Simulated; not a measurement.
Isolated molecules relaxed with PBE0-D4/def2-TZVP; ΔE leaves out vibrations. CCSD(T)/CBS adds triple-zeta CCSD(T) − MP2 to the extrapolated MP2 energy (def2 sets, frozen cores). This one scheme is used for every species. Each species was taken in one conformer, which may not be the lowest.

Reaction (cleavage of the Si–Si bond): `F[SiH2][SiH3]` + `OCO` → `OCO[SiH2]F` + SiH₄

`F[SiH2][SiH3]`:

```xyz
8

F    -0.794   -2.119    0.149
Si    0.146   -1.013   -0.541
Si   -0.131    1.048    0.536
H     1.550   -1.490   -0.442
H    -0.235   -0.928   -1.975
H    -1.539    1.513    0.430
H     0.758    2.042   -0.127
H     0.245    0.947    1.971
```

`OCO`:

Cartesian coordinates in Å:
```
O -0.331 0.720 -0.926
C 0.132 -0.353 -0.162
O 0.099 -0.099 1.211
H -1.250 0.878 -0.688
H 1.150 -0.542 -0.519
H -0.478 -1.251 -0.304
H 0.679 0.648 1.388
```

`OCO[SiH2]F`:

Z-matrix (Å, degrees):
```
C
O 1 1.406
O 1 1.390 2 112.8
H 1 1.095 2 106.2 3 123.1
H 1 1.093 2 110.0 3 -118.1
Si 2 1.633 1 125.6 3 48.3
H 3 0.962 1 108.9 2 69.7
F 6 1.596 2 110.1 1 54.9
H 6 1.478 2 112.9 1 -64.5
H 6 1.476 2 105.5 1 172.1
```

SiH₄:

```xyz
5

Si    0.000    0.000    0.000
H     1.394   -0.098    0.500
H    -0.372    1.429   -0.151
H    -0.920   -0.651    0.967
H    -0.102   -0.680   -1.316
```

```csv
species,CCSD/CBS(def2) energy (Eh)
`F[SiH2][SiH3]`,-680.98481
`OCO`,-190.77260
`OCO[SiH2]F`,-580.34279
SiH₄,-291.45922
```

Q: Work out ΔE.

A: ΔE = (-580.34279) + (-291.45922) − (-680.98481) − (-190.77260) = -0.04460 Eh = -117.1 kJ/mol. CCSD(T)/CBS gives -115.6 kJ/mol.

Largest T1 diagnostic among the species: 0.012.

From PBE to PBE0 (25 % exact exchange), in def2-TZVPP and without D4, ΔE moves by −7.2 kJ/mol. In def2-TZVPP, CCSD(T) changes the Hartree–Fock value by +15.8 kJ/mol (the triples alone add +1.5 kJ/mol) and MP2 changes it by +8.1 kJ/mol.

Wall times of runs on species here (5 to 10 atoms): PBE0-D4/def2-TZVPP single point (4 runs), 0.45 to 2.2 s each on 2 to 4 threads; PBE0-D4/def2-TZVP relaxation (4 runs), 2 to 30 s each on 2 to 4 threads; CCSD(T)/def2-TZVPP single point (4 runs), 1 s to 2 min each on 2 to 4 threads; PBE0-D4/def2-TZVP vibrational analysis (2 runs), 9 to 40 s each on 2 threads. They ran on AMD EPYC 7R13 or Arm Neoverse V1 (where recorded). Some hosts were shared with other jobs. The program was a development build.
